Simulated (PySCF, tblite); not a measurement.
Isomers of C5H8F2OSi. Level: GFN2-xTB in tblite, geometry and Hessian alike; calculated harmonic values, unscaled, isolated species. This tight-binding method is rough: wavenumbers can miss measured ones by several per cent, in bad cases by 10 to 20. Modes of hydrogen on silicon can be 10 to 20 % off. One conformer each.

Electronic energies: PBE0/pcSseg-1 single points on the GFN2-xTB geometries (PySCF, gas phase).

| SMILES | electronic energy, lowest = 0 (kJ/mol) |
| --- | --- |
| C[Si@@H]1C=CO[C@H]1C(F)F | 35.3 |
| FC[C@@H]1C=C[Si@@H](CF)O1 | 16.2 |
| CO[Si@H]1CC(CF)=C1F | 72.6 |
| FC(F)O[C@@H]1C=CC[SiH2]1 | 70.1 |
| C=C1[C@@H](CF)[C@H]1O[SiH2]F | 0.0 |

**Question.** How do GFN2-xTB zero-point energies change the relative energies?

**Answer.** 
| SMILES | ZPE (kJ/mol) | of it from modes above 1550 cm⁻¹ | electronic (kJ/mol) | with ZPE, lowest = 0 (kJ/mol) | lowest mode (cm⁻¹) | rings |
| --- | --- | --- | --- | --- | --- | --- |
| C=C1[C@@H](CF)[C@H]1O[SiH2]F | 309.6 | 148.3 | 0.0 | 0.0 | 29 | 1 |
| FC[C@@H]1C=C[Si@@H](CF)O1 | 317.3 | 148.7 | 16.2 | 23.9 | 38 | 1 |
| C[Si@@H]1C=CO[C@H]1C(F)F | 315.2 | 149.8 | 35.3 | 40.8 | 48 | 1 |
| FC(F)O[C@@H]1C=CC[SiH2]1 | 310.0 | 143.9 | 70.1 | 70.5 | 41 | 1 |
| CO[Si@H]1CC(CF)=C1F | 314.7 | 148.3 | 72.6 | 77.6 | 31 | 1 |

The zero-point energies span 7.7 kJ/mol, from `C=C1[C@@H](CF)[C@H]1O[SiH2]F` to `FC[C@@H]1C=C[Si@@H](CF)O1`. The order is unchanged.

**Question.** And how do the electronic energies of GFN2-xTB itself compare?

**Answer.** `C=C1[C@@H](CF)[C@H]1O[SiH2]F` 0.0; `FC[C@@H]1C=C[Si@@H](CF)O1` 136.8; `C[Si@@H]1C=CO[C@H]1C(F)F` 235.0; `FC(F)O[C@@H]1C=CC[SiH2]1` 225.8; `CO[Si@H]1CC(CF)=C1F` 196.1 kJ/mol, lowest = 0. Against the energies above, taken from the same isomer `C=C1[C@@H](CF)[C@H]1O[SiH2]F`, the largest difference is 199.7 kJ/mol.

**Question.** What do entropy and thermal enthalpy add at 298.15 K and 1 bar (rigid rotor, harmonic oscillator, one conformer each)?

**Answer.** 
```
                      SMILES  point group  symmetry number  S (J/(mol K))  H − H(0) (kJ/mol)  ZPE + H − H(0) − TS (kJ/mol)
C=C1[C@@H](CF)[C@H]1O[SiH2]F           C1                1          437.8              30.58                         209.7
   FC[C@@H]1C=C[Si@@H](CF)O1           C1                1          423.7              29.01                         220.0
    C[Si@@H]1C=CO[C@H]1C(F)F           C1                1          418.8              29.26                         219.6
    FC(F)O[C@@H]1C=CC[SiH2]1           C1                1          413.3              28.00                         214.7
         CO[Si@H]1CC(CF)=C1F           C1                1          445.7              31.65                         213.5
```

Wall times with 17 atoms in the input, where recorded: PBE0/pcSseg-1 NMR shielding in PySCF (5 runs), 21 s to 1.7 min each. They ran on one thread of various AMD EPYC and Arm Neoverse processors (where recorded). Some hosts were shared, so the times are rough.
